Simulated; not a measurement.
Cu(IH)(SeMe) (C₄H₇CuN₂Se). Charge 0, multiplicity 1. Geometry PBE0-D4/def2-SVP, that of the neutral singlet.

```tsv
atom	x (Å)	y (Å)	z (Å)
Cu1	0.810	0.098	-0.993
C2	-0.511	0.787	0.200
N3	-1.857	0.741	0.088
C4	-2.503	1.334	1.150
C5	-1.523	1.778	1.979
N6	-0.334	1.431	1.376
H7	-2.315	0.312	-0.706
H8	-3.584	1.393	1.232
H9	-1.578	2.302	2.929
H10	0.586	1.626	1.748
Se11	2.382	-0.682	-2.432
C12	2.569	-2.511	-1.733
H13	2.918	-2.512	-0.692
H14	3.318	-3.030	-2.349
H15	1.623	-3.067	-1.798
```

Task: Estimate the orbital energies around the gap (eV) with PBE-D4/def2-TZVP, r2SCAN-D4/def2-TZVP, PBE0-D4/def2-TZVP.

Result: 
```json
{"orbital": "HOMO−5", "PBE-D4/def2-TZVP": "-5.46", "r2SCAN-D4/def2-TZVP": "-5.60", "PBE0-D4/def2-TZVP": "-7.27"}
{"orbital": "HOMO−4", "PBE-D4/def2-TZVP": "-5.26", "r2SCAN-D4/def2-TZVP": "-5.40", "PBE0-D4/def2-TZVP": "-7.27"}
{"orbital": "HOMO−3", "PBE-D4/def2-TZVP": "-5.22", "r2SCAN-D4/def2-TZVP": "-5.37", "PBE0-D4/def2-TZVP": "-7.04"}
{"orbital": "HOMO−2", "PBE-D4/def2-TZVP": "-5.21", "r2SCAN-D4/def2-TZVP": "-5.35", "PBE0-D4/def2-TZVP": "-6.70"}
{"orbital": "HOMO−1", "PBE-D4/def2-TZVP": "-4.61", "r2SCAN-D4/def2-TZVP": "-4.74", "PBE0-D4/def2-TZVP": "-5.58"}
{"orbital": "HOMO", "PBE-D4/def2-TZVP": "-3.58", "r2SCAN-D4/def2-TZVP": "-3.78", "PBE0-D4/def2-TZVP": "-4.58"}
{"orbital": "LUMO", "PBE-D4/def2-TZVP": "-1.53", "r2SCAN-D4/def2-TZVP": "-1.37", "PBE0-D4/def2-TZVP": "-0.60"}
{"orbital": "LUMO+1", "PBE-D4/def2-TZVP": "-1.17", "r2SCAN-D4/def2-TZVP": "-0.92", "PBE0-D4/def2-TZVP": "-0.18"}
{"orbital": "LUMO+2", "PBE-D4/def2-TZVP": "-0.71", "r2SCAN-D4/def2-TZVP": "-0.05", "PBE0-D4/def2-TZVP": "0.05"}
{"orbital": "LUMO+3", "PBE-D4/def2-TZVP": "-0.10", "r2SCAN-D4/def2-TZVP": "0.48", "PBE0-D4/def2-TZVP": "0.69"}
{"orbital": "LUMO+4", "PBE-D4/def2-TZVP": "0.51", "r2SCAN-D4/def2-TZVP": "0.95", "PBE0-D4/def2-TZVP": "1.33"}
{"orbital": "LUMO+5", "PBE-D4/def2-TZVP": "0.75", "r2SCAN-D4/def2-TZVP": "1.25", "PBE0-D4/def2-TZVP": "1.62"}
{"orbital": "β HOMO", "PBE-D4/def2-TZVP": "-3.58", "r2SCAN-D4/def2-TZVP": "-3.78", "PBE0-D4/def2-TZVP": "-4.58"}
{"orbital": "β LUMO", "PBE-D4/def2-TZVP": "-1.53", "r2SCAN-D4/def2-TZVP": "-1.37", "PBE0-D4/def2-TZVP": "-0.60"}
```

Wall times with 15 atoms in the input: PBE-D4/def2-TZVP single point, 13 s; PBE0-D4/def2-TZVP single point, 25 s; r2SCAN-D4/def2-TZVP single point, 27 s. They ran on 4 threads of Arm Neoverse V1. Launch command: `dft run in.yaml --threads 4 --pin off --events-out ev --progress --plain --max-ram 4787MiB`. Each time covers all that its run computed. The hosts were shared, so the times are rough. The program was a development build.
